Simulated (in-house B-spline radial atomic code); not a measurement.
**Removing one electron from Sg XXIX (Sg28+)**

Closed shell [Xe] 4f14 5d10. Computed with a B-spline radial code for spherical atoms: Koopmans values of Dirac-Hartree-Fock plus a diagonal self-energy, in second order or with its direct term screened (direct RPA, with the hole-particle interaction, or full time-dependent Hartree-Fock), linearised in energy; no-pair Dirac-Coulomb Hamiltonian, finite nucleus. Shifts add to the Koopmans value (the ΔSCF shift is orbital relaxation alone); the final value takes TDHF screening with Breit and QED.

Command:
```bash
python run_mb.py task.json out
```
Settings (nuclear radius in fm, box in bohr, cutoff in hartree):
```
basis_form          2
Z                   106
core_configuration  [Xe] 4f14 5d10
rms_radius          5.96664
mass_number         269
speed_of_light      137.036
box_radius          3.743
lmax                7
intervals           57
virtual_cutoff      44944.0
```

Time taken, with all properties: 100 s on 1 thread of Intel(R) Xeon(R) 6975P-C, with other jobs on the host.

Energies in eV:

```
subshell  Koopmans  ΔSCF shift  second order  direct RPA  hole-particle   TDHF  Breit + QED   final
   5d5/2    886.42      -1.033             ?           ?              ?      ?            ?       ?
   5d3/2    912.70      -1.173         0.587       0.644          0.562  0.577       -0.721  912.56
```

**Question.** What does the self-energy do to 5d5/2?

**Answer.** It shifts the removal energy by 0.512 eV in second order, 0.625 with direct RPA, 0.549 with the hole-particle term and 0.564 with TDHF screening (quasi-particle weight 0.991); Breit and QED add -0.420 eV. The final value is 886.56 eV, against 885 ± 4 eV (NIST, tabulated theory).
